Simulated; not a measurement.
Am IV, 92 electrons, occupied as [Rn] 5f4 7p2 (not the ground configuration). Calculated with a radial shooting solver on a logarithmic mesh with Libxc functionals: Dirac Kohn-Sham, PBE, spin-unpolarised, spherical densities, finite nucleus; open shells fill j = l - 1/2 first; Fermi nuclear charge, rms radius 5.9048 fm.

Unscreened Slater integrals over Kohn-Sham orbitals (hartree). Large and small components are both included. Empty in this configuration: 5f7/2.

\begin{tabular}{lr}
integral & value \\ \hline
F0(7p1/2,7p1/2) & 0.27066 \\
F0(7p1/2,5f5/2) & 0.34234 \\
G2(7p1/2,5f5/2) & 0.020194 \\
F0(7p1/2,6p3/2) & 0.32732 \\
G2(7p1/2,6p3/2) & 0.027985 \\
F0(7p1/2,6p1/2) & 0.33300 \\
G0(7p1/2,6p1/2) & 0.017108 \\
F0(7p1/2,5f7/2) & 0.34168 \\
G4(7p1/2,5f7/2) & 0.019125 \\
F0(5f5/2,5f5/2) & 0.79354 \\
F2(5f5/2,5f5/2) & 0.40018 \\
F4(5f5/2,5f5/2) & 0.26293 \\
F0(5f5/2,6p3/2) & 0.61713 \\
F2(5f5/2,6p3/2) & 0.26994 \\
G2(5f5/2,6p3/2) & 0.16266 \\
G4(5f5/2,6p3/2) & 0.12377 \\
F0(5f5/2,6p1/2) & 0.67542 \\
G2(5f5/2,6p1/2) & 0.22512 \\
F0(5f5/2,5f7/2) & 0.78565 \\
F2(5f5/2,5f7/2) & 0.39603 \\
F4(5f5/2,5f7/2) & 0.26010 \\
G2(5f5/2,5f7/2) & 0.39552 \\
G4(5f5/2,5f7/2) & 0.25982 \\
G6(5f5/2,5f7/2) & 0.19126 \\
F0(6p3/2,6p3/2) & 0.54167 \\
F2(6p3/2,6p3/2) & 0.29821 \\
F0(6p3/2,6p1/2) & 0.57315 \\
G2(6p3/2,6p1/2) & 0.29546 \\
F0(6p3/2,5f7/2) & 0.61394 \\
F2(6p3/2,5f7/2) & 0.27215 \\
G2(6p3/2,5f7/2) & 0.16869 \\
G4(6p3/2,5f7/2) & 0.12761 \\
F0(6p1/2,6p1/2) & 0.61409 \\
F0(6p1/2,5f7/2) & 0.67113 \\
G4(6p1/2,5f7/2) & 0.16942 \\
F0(5f7/2,5f7/2) & 0.77800 \\
F2(5f7/2,5f7/2) & 0.39222 \\
F4(5f7/2,5f7/2) & 0.25756 \\
F6(5f7/2,5f7/2) & 0.18956 \\
\end{tabular}

Run time: the run behind this needed 0.41 s of wall time on one thread (processor not recorded).
